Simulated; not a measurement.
The numbers below are computed, except where a source is named.
Species: neutral helium. Configuration: 1s1.75 2p0.25 (fractional occupations, a model configuration). Code: a radial shooting solver on a logarithmic mesh with Libxc functionals. Model: Dirac Kohn-Sham, PBE, spin-unpolarised, spherical densities, finite nucleus; open shells fill j = l - 1/2 first; Gaussian nuclear charge, rms radius 1.6755 fm.

Radial electron density D(r) = 4 pi r^2 rho(r):

```
   r/bohr * D(r) (the largest magnitude, 1.57, reaches the edge; | marks zero)
  0.03174 |*
  0.03551 | *
  0.04003 | *
  0.04478 |  *
  0.05049 |  *
  0.05647 |   *
  0.06367 |    *
  0.07122 |     *
   0.0803 |      *
  0.08981 |        *
   0.1013 |         *
   0.1133 |           *
   0.1277 |              *
   0.1428 |                 *
    0.161 |                    *
   0.1801 |                       *
   0.2031 |                           *
   0.2272 |                               *
   0.2561 |                                   *
   0.2865 |                                       *
   0.3204 |                                           *
   0.3613 |                                               *
   0.4041 |                                                  *
   0.4556 |                                                     *
   0.5096 |                                                      *
   0.5746 |                                                      *
   0.6427 |                                                     *
   0.7247 |                                                  *
   0.8106 |                                              *
   0.9139 |                                         *
    1.022 |                                   *
    1.153 |                             *
    1.289 |                       *
    1.453 |                 *
    1.626 |            *
    1.833 |        *
     2.05 |     *
    2.312 |  *
    2.586 | *
    2.915 |*
    3.261 |*
    3.647 *
    4.112 *
      4.6 *
    5.186 *
    5.801 *
     6.54 |*
    7.315 |*
    8.248 |*
    9.225 |*
     10.4 |*
    11.63 |*
    13.12 |*
    14.67 *
    16.54 *
     18.5 *
    20.86 *
    23.34 *
    26.31 *
    29.43 *
```

D(r) has 2 maxima, at r = 0.548, 9.84 bohr, and minima at 4.18 bohr, inside which lie 1.76 electrons.

The calculation behind this took 0.06 s on one thread (processor not recorded).
